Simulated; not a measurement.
The numbers below are computed, except where a source is named.
Tc IV, 40 electrons, occupied as [Ar] 3d10 4s1 4p6 4d4 5d1 (not the ground configuration). Level of theory: Dirac Kohn-Sham, XLYP, spin-unpolarised, spherical densities, finite nucleus; open shells are shared between the two j in proportion to 2j + 1; Fermi nuclear charge, rms radius 4.4112 fm (a radial shooting solver on a logarithmic mesh with Libxc functionals).

X-ray form factor f0, the Fourier transform of the density (f0(0) = 40):

sin(theta)/lambda (1/angstrom)  f0 (electrons)
0.05                                    39.307
0.1                                     37.628
0.15                                    35.587
0.2                                     33.436
0.25                                    31.239
0.3                                     29.083
0.4                                     25.266
0.5                                     22.308
0.6                                     20.032
0.8                                     16.485
1                                       13.467
1.25                                    10.356
1.5                                      8.175
2                                        5.965

Time and hardware: the calculation behind this took 0.13 s on one thread (processor not recorded).
